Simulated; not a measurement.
Calculated with an electronic-structure code (gas phase, PBE0-D4/def2-TZVP geometries, no zero-point term in ΔE). CBS: MP2 limit from def2 TZ/QZ plus the TZ coupled-cluster correction, frozen cores. Functionals use def2-TZVPP. B3LYP here is the variant with VWN-RPA as its local correlation; programs differ in this. For Br outer-core shells are correlated without core-valence functions, which leaves a few kJ/mol of doubt a bond. Scalar relativity is left out up to krypton. Each species was taken in one conformer, which may not be the lowest.

Reaction (redistribution): `[AlH2][O][SiH2]Br` + `[NH2][Zn][OH]` → `O[SiH2][O][AlH2]` + `[NH2][Zn][Br]`

`[AlH2][O][SiH2]Br`:

```xyz
8

Al   -1.253   -1.409    0.005
O    -0.280   -0.044   -0.221
Si    0.825    1.123   -0.164
Br    2.255    0.719    1.495
H    -2.488   -1.272    0.976
H    -0.879   -2.712   -0.801
H     0.199    2.433    0.121
H     1.620    1.163   -1.411
```

`[NH2][Zn][OH]`:

```xyz
6

N    -0.367   -1.365   -0.276
Zn   -0.123    0.404    0.013
O    -0.121    2.162    0.230
H    -0.278   -1.964    0.533
H     0.178   -1.773   -1.024
H     0.711    2.536    0.524
```

`O[SiH2][O][AlH2]`:

Cartesian coordinates in Å:
```
O 0.979 -1.933 -0.350
Si 1.020 -0.317 -0.634
O -0.183 0.474 0.106
Al -1.413 1.175 1.017
H 0.285 -2.444 -0.769
H 2.326 0.124 -0.096
H 0.904 -0.049 -2.092
H -2.738 0.341 1.233
H -1.181 2.629 1.586
```

`[NH2][Zn][Br]`:

```xyz
5

N     0.385    0.619    0.689
Zn   -0.514   -0.431   -0.488
Br   -1.772   -1.655   -1.866
H     0.933    0.131    1.384
H     0.969    1.336    0.281
```

```json
{"level": "PBE-D4", "ΔE (kcal/mol)": "-24.4", "difference from CCSD(T)/CBS": "3.3"}
{"level": "r2SCAN-D4", "ΔE (kcal/mol)": "-27.1", "difference from CCSD(T)/CBS": "0.6"}
{"level": "PBE0-D4", "ΔE (kcal/mol)": "-27.4", "difference from CCSD(T)/CBS": "0.3"}
{"level": "B3LYP-D4", "ΔE (kcal/mol)": "-27.5", "difference from CCSD(T)/CBS": "0.2"}
{"level": "ωB97X-V", "ΔE (kcal/mol)": "-27.8", "difference from CCSD(T)/CBS": "-0.1"}
{"level": "ωB97M-V", "ΔE (kcal/mol)": "-28.3", "difference from CCSD(T)/CBS": "-0.6"}
{"level": "B2PLYP", "ΔE (kcal/mol)": "-27.7", "difference from CCSD(T)/CBS": "0.0"}
{"level": "PBE", "ΔE (kcal/mol)": "-24.7", "difference from CCSD(T)/CBS": "3.0"}
{"level": "r2SCAN", "ΔE (kcal/mol)": "-27.1", "difference from CCSD(T)/CBS": "0.6"}
{"level": "PBE0", "ΔE (kcal/mol)": "-27.7", "difference from CCSD(T)/CBS": "0.0"}
{"level": "B3LYP", "ΔE (kcal/mol)": "-28.1", "difference from CCSD(T)/CBS": "-0.4"}
{"level": "HF/def2-TZVPP", "ΔE (kcal/mol)": "-35.7", "difference from CCSD(T)/CBS": "-8.0"}
{"level": "MP2/def2-TZVPP", "ΔE (kcal/mol)": "-26.4", "difference from CCSD(T)/CBS": "1.3"}
{"level": "SCS-MP2/def2-TZVPP", "ΔE (kcal/mol)": "-27.1", "difference from CCSD(T)/CBS": "0.6"}
{"level": "CCSD/def2-TZVPP", "ΔE (kcal/mol)": "-28.7", "difference from CCSD(T)/CBS": "-1.0"}
{"level": "CCSD(T)/def2-TZVPP", "ΔE (kcal/mol)": "-27.6", "difference from CCSD(T)/CBS": "0.1"}
{"level": "HF/def2-QZVPP", "ΔE (kcal/mol)": "-35.5", "difference from CCSD(T)/CBS": "-7.8"}
{"level": "MP2/def2-QZVPP", "ΔE (kcal/mol)": "-26.4", "difference from CCSD(T)/CBS": "1.3"}
{"level": "SCS-MP2/def2-QZVPP", "ΔE (kcal/mol)": "-27.1", "difference from CCSD(T)/CBS": "0.6"}
{"level": "HF/CBS(def2)", "ΔE (kcal/mol)": "-35.5", "difference from CCSD(T)/CBS": "-7.8"}
{"level": "MP2/CBS(def2)", "ΔE (kcal/mol)": "-26.4", "difference from CCSD(T)/CBS": "1.3"}
{"level": "CCSD/CBS(def2)", "ΔE (kcal/mol)": "-28.7", "difference from CCSD(T)/CBS": "-1.0"}
{"level": "CCSD(T)/CBS", "ΔE (kcal/mol)": "-27.7", "difference from CCSD(T)/CBS": "0"}
```

Largest T1 diagnostic among the species: 0.017.

In def2-TZVPP, CCSD(T) changes the Hartree–Fock value by +8.1 kcal/mol (the triples alone add +1.0 kcal/mol) and MP2 by +9.3 kcal/mol. From PBE to PBE0 (25 % exact exchange), in def2-TZVPP and without D4, ΔE moves by −3.0 kcal/mol.

Wall times of runs on species here (5 to 9 atoms): PBE-D4/def2-TZVPP single point (4 runs), 1.9 to 3.2 s each; r2SCAN-D4/def2-TZVPP single point (4 runs), 3 to 6.5 s each; wB97X-V/def2-TZVPP single point (4 runs), 5.5 to 11 s each; wB97M-V/def2-TZVPP single point (4 runs), 7 to 15 s each; PBE0-D4/def2-TZVP relaxation (4 runs), 18 to 75 s each; PBE0-D4/def2-TZVP vibrational analysis (3 runs), 65 s to 2.1 min each. They ran on 2 to 4 threads of Arm Neoverse V1 or Intel Xeon 6975P-C (where recorded). Some hosts were shared, so the times are rough. The program was a development build.
